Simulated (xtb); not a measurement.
Intended: chloroform (CHCl3), singlet, at a GFN2-xTB geometry, GFN2-xTB run with xtb.

The xtb input:
```
$ xtb mol.xyz --gfn 2 --chrg 0 --uhf 0 --iterations 3 --json

# file mol.xyz
5

C     -0.00102295     0.00710830     0.48100116
H     -0.00334391     0.02323614     1.57233262
Cl     0.00925814     1.67396575    -0.11215631
Cl     1.44662035    -0.84673105    -0.07184825
Cl    -1.45532076    -0.83111035    -0.07825071
```

What the program printed (banner, timings and long lists left out):

```
          :  Broyden damping             0.4000000          :
          :  net charge                          0          :
          :  unpaired electrons                  0          :
          ...................................................

 iter      E             dE          RMSdq      gap      omega  full diag
   1    -16.2448741 -0.162449E+02  0.588E+00    6.17       0.0  T
   2    -16.2962526 -0.513785E-01  0.462E+00    5.48       1.0  T
   3    -16.3116385 -0.153859E-01  0.239E+00    5.71       1.0  T

   *** convergence criteria cannot be satisfied within 3 iterations ***

         #    Occupation            Energy/Eh            Energy/eV
      -------------------------------------------------------------
         1        2.0000           -1.0921802             -29.7197
       ...           ...                  ...                  ...
         7        2.0000           -0.5626591             -15.3107
         8        2.0000           -0.4681126             -12.7380
         9        2.0000           -0.4681126             -12.7380
        10        2.0000           -0.4537651             -12.3476
        11        2.0000           -0.4537651             -12.3476
        12        2.0000           -0.4502721             -12.2525
ERROR STOP

Error termination. Backtrace:
        13        2.0000           -0.4489070             -12.2154 (HOMO)
        14                         -0.2391027              -6.5063 (LUMO)
        15                         -0.1808375              -4.9208
        16                         -0.1808375              -4.9208
        17                         -0.0310439              -0.8447
        18                         -0.0206403              -0.5617
       ...                                ...                  ...
        32                          0.1490176               4.0550
      -------------------------------------------------------------
                  HL-Gap            0.2098043 Eh            5.7091 eV
             Fermi-level           -0.3440049 Eh           -9.3608 eV

########################################################################
[ERROR] Program stopped due to fatal error
-3- Single point calculation terminated
-2- xtb_calculator_singlepoint: Electronic structure method terminated
-1- scf: Self consistent charge iterator did not converge
########################################################################

abnormal termination of xtb
```

Question: Diagnose this run.

Answer: --iterations 3 is too few SCF cycles. The run doesn't converge: `-1- scf: Self consistent charge iterator did not converge`. Mend: leave the default.
```diff
-$ xtb mol.xyz --gfn 2 --chrg 0 --uhf 0 --iterations 3 --json
+$ xtb mol.xyz --gfn 2 --chrg 0 --uhf 0 --json
```
The mended run converges in 11 cycles to an electronic energy (the log's E column) of -16.31199 Eh; the total energy, which adds the repulsion term, is -16.28305 Eh.
